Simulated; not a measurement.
GaH5O (SMILES O.[GaH3]) moved off its minimum; all values from the program, cores frozen in correlated methods.
(charge 0, multiplicity 1)
```xyz
7

Ga    -0.41245     0.37826    -0.04544
H     -0.70931     0.72976     1.31492
H      0.00561     1.25739    -1.04990
H     -1.10892    -1.00647    -0.71893
O      1.31412    -0.74975     0.27159
H      2.02161    -0.13978     0.57271
H      1.78861    -1.35547    -0.57313
```

### Question
Give the forces (eV/Å), the total energy and the dipole at CCSD(T)/cc-pVTZ.

### Answer

| atom | Fx | Fy | Fz |
|---|---|---|---|
| Ga1 | -1.606 | -4.100 | -0.818 |
| H2 | -0.505 | 0.724 | 2.743 |
| H3 | 1.304 | 2.706 | -2.718 |
| H4 | 0.085 | 0.723 | 0.410 |
| O5 | 3.216 | -2.273 | -3.040 |
| H6 | -0.274 | -0.690 | -0.336 |
| H7 | -2.221 | 2.911 | 3.757 |
Energy -2001.4265 hartree, dipole 4.55 D.
